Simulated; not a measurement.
Reactions of BFGeH4O (`O[B](F)[GeH3]`).

Program: an electronic-structure code. Geometries: PBE0-D4/def2-TZVP. ΔE: electronic, gas phase. CBS: MP2 limit from def2 TZ/QZ plus the TZ coupled-cluster correction, frozen cores. This one scheme is used for every species. Functionals use def2-TZVPP. For Br, Ga, Ge outer-core shells are correlated without core-valence functions, which leaves a few kJ/mol of doubt a bond. Scalar relativity is left out up to krypton. One conformer a species, not always the lowest.

```
                                                               reaction  PBE-D4 (kJ/mol)  r2SCAN-D4 (kJ/mol)  MP2/CBS(def2) (kJ/mol)  ωB97X-V (kJ/mol)  CCSD(T)/CBS(def2) (kJ/mol)
             `O[B](F)[GeH3]` + `[NH2][GeH3]` → `OB(F)[NH][GeH3]` + GeH₄             -113                -125                    -126              -126                        -124
            `O[B](F)[GeH3]` + `S[SiH2]Cl` → `Cl[SiH2][S][GeH3]` + `OBF`              -54                 -59                     -72               -60                         -63
              `O[B](F)[GeH3]` + `C[SiH2]O` → `C[SiH2][O][GeH3]` + `OBF`              -36                 -47                     -56               -53                         -51
`O[B](F)[GeH3]` + `[Cl][GaH][Br]` → `O[BH][GeH3]` + `[F][Ga]([Cl])[Br]`               84                  85                      79                80                          81
                                `O[B](F)[GeH3]` + H–F → `OB(F)F` + GeH₄             -140                -157                    -145              -155                        -146
              `O[B](F)[GeH3]` + `O[SiH2]O` → `O[SiH2][O][GeH3]` + `OBF`              -34                 -45                     -54               -52                         -49
                   `O[B](F)[GeH3]` + `CNCS` → `SC[NH][GeH3]` + `CB(O)F`              -96                -106                    -112              -102                        -105
            `O[B](F)[GeH3]` + `[OH][GeH3]` → `[OH][GeH2][GeH3]` + `OBF`              -43                 -42                     -46               -40                         -43
        `O[B](F)[GeH3]` + `CO[SiH2]SC` → `CB(O)F` + `CO[SiH2][S][GeH3]`             -115                -125                    -130              -123                        -124
                    `O[B](F)[GeH3]` + `O[SiH3]` → `OB(F)O[SiH3]` + GeH₄             -127                -143                    -140              -142                        -140
```

Largest T1 diagnostic: 0.013, for `O[BH][GeH3]`.

Wall-clock times of runs on species here (2 to 13 atoms): PBE-D4/def2-TZVPP single point (25 runs), 0.2 to 10 s each on 2 to 4 threads, plus one NVIDIA H100 GPU for 2 of the runs; r2SCAN-D4/def2-TZVPP single point (25 runs), 0.5 to 15 s each on 2 to 4 threads, plus one NVIDIA H100 GPU for 2 of the runs; PBE0-D4/def2-TZVP relaxation (25 runs), 0.76 to 62 s each on 2 to 4 threads, plus one NVIDIA H100 GPU for 2 of the runs; PBE0-D4/def2-TZVP vibrational analysis (22 runs), 1.2 s to 4.2 min each on 2 to 4 threads, plus one NVIDIA H100 GPU for one of the runs. They ran on various AMD EPYC, Arm Neoverse and Intel Xeon processors (where recorded). Some hosts and some GPUs were shared with other jobs. The program was a development build.
